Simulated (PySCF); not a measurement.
# How good is the calculation?

Bonds (- single, = double, # triple, : aromatic): C1-C2 1.508 Å, C2=O3 1.210 Å, C2-C4 1.468 Å, C4:C5 1.427 Å, C5:C6 1.357 Å, C6:O7 1.347 Å, O7:C8 1.331 Å, C8:C4 1.374 Å. C1 carries H9, H10, H11; C5 carries H12; C6 carries H13; C8 carries H14.

Published estimates (parent shift plus substituent increments) and measurements: δ ¹H H14 7.84; H13 7.26; H12 6.66 ppm (estimated from measurements, as parent shift plus tabulated substituent increment; solution, not stated per compound (mostly CDCl3 or CCl4); Pretsch, Buehlmann, Badertscher, Structure Determination of Organic Compounds, 4th ed. (2009)).

No solvent model, one conformer, no relativistic terms, fast rotation and ring inversion assumed for equivalent nuclei. Shielding tensors at PBE0/pcSseg-1 (GIAO); GFN2-xTB structure; PySCF.

(1) What does the calculation give, and how does it compare?

(2) How far are the unscaled ¹H shifts from the references?

Results:

(1) 
Reference values: estimated from measurements, as parent shift plus tabulated substituent increment (solution, not stated per compound (mostly CDCl3 or CCl4); Pretsch, Buehlmann, Badertscher, Structure Determination of Organic Compounds, 4th ed. (2009)).
```csv
atoms,quantity,reference,computed,"computed, scaled"
H14,δ ¹H,7.84,8.27,7.89
H13,δ ¹H,7.26,7.46,7.13
H12,δ ¹H,6.66,6.86,6.56
```

Computed shifts are σ(ref) − σ with the named reference compound (TMS for H and C) calculated as an isolated molecule at the same level. The measured values may be among those fitted. Empirical linear scaling, fitted to shifts measured mostly in CDCl3 for H and C (δ vs TMS): ¹H: δ = 30.01 − 0.943σ (rms 0.17 ppm, 504 shifts, 0.18 ppm with the 4 outliers that the fit left out). A few per cent of atoms miss by over 2 rms, more outside the fitted compound classes.

(2) Mean signed difference +0.28 ppm, mean absolute 0.28 ppm over 3 comparisons; the largest is +0.43 ppm at H14 (hydrogen on an aromatic CH next to the ring oxygen).

Timing: the PBE0/pcSseg-1 NMR shielding run behind this (14 atoms in its input) took 22 s of wall time on one thread (processor not recorded).
